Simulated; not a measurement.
`BC(=C)[SiH2][SiH3]` + `O[SiH](O)[SiH3]` → `BO[SiH](O)[SiH3]` + `C=C[SiH2][SiH3]`  (ligand exchange at a B–C bond)

Gas-phase electronic energies from the program, PBE0-D4/def2-TZVP geometries. CCSD(T)/CBS adds triple-zeta CCSD(T) − MP2 to the extrapolated MP2 energy (def2 sets, frozen cores). This one scheme is used for every species. DFT in def2-TZVPP. Each species was taken in one conformer, which may not be the lowest.

Question: Is it downhill or uphill in electronic energy at CCSD(T)/CBS, and by how much? (An estimate is asked.)

Answer: The calculation gave: Downhill: ΔE = -113.3 kJ/mol.

Question: What do these levels give: ωB97M-V, B2PLYP, HF/def2-TZVPP, SCS-MP2/def2-TZVPP, SCS-MP2/def2-QZVPP, HF/CBS(def2)? (Estimate.)

Answer: the program gave: ωB97M-V -115.0, B2PLYP -116.3, HF/def2-TZVPP -123.0, SCS-MP2/def2-TZVPP -114.7, SCS-MP2/def2-QZVPP -114.3, HF/CBS(def2) -124.1 kJ/mol.

Largest T1 diagnostic among the species: 0.014.

In def2-TZVPP, CCSD(T) changes the Hartree–Fock value by +8.5 kJ/mol (the triples alone add +1.8 kJ/mol) and MP2 changes it by +11.6 kJ/mol.

Wall-clock times of runs on species here: CCSD(T)/def2-TZVPP single point (4 runs), 4.2 s to 17 min each. They ran on 2 to 4 threads of various AMD EPYC and Arm Neoverse processors (where recorded), plus one NVIDIA H100 GPU for one of the runs. Some shared hosts and GPUs; development build.
